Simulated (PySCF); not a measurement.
**Substituent chemical shifts**

Parent skeleton `[SiH3:1][CH2:2][SiH3:3]`; one hydrogen on atom 2 is replaced by X. Hydrogens on one atom are averaged.

[PySCF 2.14.0 with density-fitted response routines: coordinates at the PBE0-D3(BJ)/def2-SVP level; σ from GIAO-PBE0/pcSseg-1; relativity neglected; single conformer; in vacuum; averaged over atoms made equivalent by symmetry, fast rotation or ring inversion]

Scale: ²⁹Si and ¹³C and ¹H against TMS (reference shieldings calculated alike).

Parent (X = H): Si1/Si3 -65.7, C2 -16.8, H(Si1)/H(Si3) 3.99, H(C2) -0.22 ppm. Effects are Δδ = δ(X) − δ(H), positive for deshielding.

**Question.** Order these by the shift of C2, most shielded first.
A. X = CH2SiH3
B. X = tBu
C. X = CH2OCH3
D. X = Cl
E. X = OCHF2
F. X = cBu

**Answer.** A (+13.6 ppm), C (+19.5 ppm), F (+27.3 ppm), B (+28.9 ppm), D (+40.6 ppm), E (+67.4 ppm).

**Question.** Order these by the shift of H(C2), most shielded first.
A. X = CH2NH2
B. X = CH2OCH3
C. X = tBu
D. X = Cl
E. X = cBu
F. X = OCHF2

**Answer.** E (+0.24 ppm), C (+0.44 ppm), A (+0.73 ppm), B (+1.00 ppm), D (+2.83 ppm), F (+3.51 ppm).

Timing: 8 timed runs behind this (PBE0/pcSseg-1 NMR shielding; inputs of 11 to 23 atoms) needed 7.2 s to 1.8 min of wall time each (median 20 s), on one thread of various Arm Neoverse and Intel Xeon processors (where recorded). Some hosts were shared with other jobs, which can slow a run.
